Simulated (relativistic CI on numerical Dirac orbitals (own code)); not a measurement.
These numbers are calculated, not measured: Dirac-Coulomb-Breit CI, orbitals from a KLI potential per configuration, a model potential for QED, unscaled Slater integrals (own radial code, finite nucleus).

The strongest absorption lines from the ground level of an ion, among the configurations computed and to levels below about 868 eV (vacuum wavelength in nm, gf): 1.7331 (0.043), 1.7578 (0.0021), 1.7672 (0.00032), 1.7760 (0.67), 1.7773 (0.015), 1.7951 (0.014), 1.8004 (0.066), 1.8263 (0.00032).

Task: Which ion is it?
A. Ds50+
B. No40+
C. No44+
D. No42+

Result: D. No42+ has 60 electrons and the ground level 4d¹⁰4f¹⁴ ¹S0; the strongest line goes to 4d¹⁰4f¹³5d ¹P°1. The pattern of lines fixes the number of electrons, and along that sequence the line energies rise steadily with the charge (about as its square where n changes within one kind of shell, about linearly where n is kept but much faster in heavy ions where fine structure, which grows about as Z⁴, sets the gap, and irregularly where shells cross), which fixes Z. Configurations outside the model, such as inner-shell arrays, can give stronger lines. At this charge energies of transitions that change n are usually good to better than 1 %, and those within a shell (Δn = 0) to a few per cent.

LS names give the leading component of a level, which can be under half, so a name can repeat, a term be missing and a line seem to break the LS rules.

Run time: the calculation behind this took 1.4 s (wall time) on one thread (processor not recorded).
